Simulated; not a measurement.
Task: Species: Ac4+. Configuration: [Hg] 6p5 (the NIST ground configuration). Method: scalar-relativistic Kohn-Sham, PBE, spin-polarised, spherical densities, point nucleus; open shells are filled with parallel spins first (spin-orbit coupling, left out, can overturn this in heavy ions); computed with a radial shooting solver on a logarithmic mesh with Libxc functionals. Some entries of the table are withheld. Estimate them.

orbital,occ.,eigenvalue (hartree),<r> (bohr)
1s up,1,-3938.073,0.01431
1s down,1,-3938.072,0.01431
2s up,1,-728.0560,0.06016
2s down,1,-728.0554,0.06016
2p up,3,-611.2727,0.05562
2p down,3,-611.2716,0.05562
3s up,1,-182.5333,0.1552
3s down,1,-182.5324,0.1552
3p up,3,-149.8447,0.1588
3p down,3,-149.8437,0.1588
3d up,5,-120.1175,0.1442
3d down,5,-120.1166,0.1442
4s up,1,-46.33459,0.3376
4s down,1,-46.33315,0.3376
4p up,3,-35.64806,0.3625
4p down,3,-35.64655,0.3625
4d up,5,-24.42694,0.3773
4d down,5,-24.42526,0.3773
4f up,7,-12.35516,0.3787
4f down,7,-12.35336,0.3787
5s up,1,-10.95208,0.7137
5s down,1,-10.94825,0.7137
5p up,3,-7.72797,0.8041
5p down,3,-7.72430,0.8039
5d up,5,-4.23131,0.9584
5d down,5,-4.22516,0.9568
6s up,1,-2.74060,1.568
6s down,1,-2.71307,1.565
6p up,3,-1.94398,1.869
6p down,2,-1.91299,1.872
5f up,0,(1),1.577
5f down,0,(2),1.570
6d up,0,(3),2.514
6d down,0,(4),2.539
7s up,0,-1.04842,3.226
7s down,0,-1.03591,3.243
7p up,0,-0.81366,3.812

Result: 
(1) 5f up eigenvalue (hartree): -1.21439
(2) 5f down eigenvalue (hartree): -1.19343
(3) 6d up eigenvalue (hartree): -1.12940
(4) 6d down eigenvalue (hartree): -1.10536

Cost: the run behind this took 0.36 s of wall time on one thread of Arm Neoverse V2. The host was shared, so the time is rough.
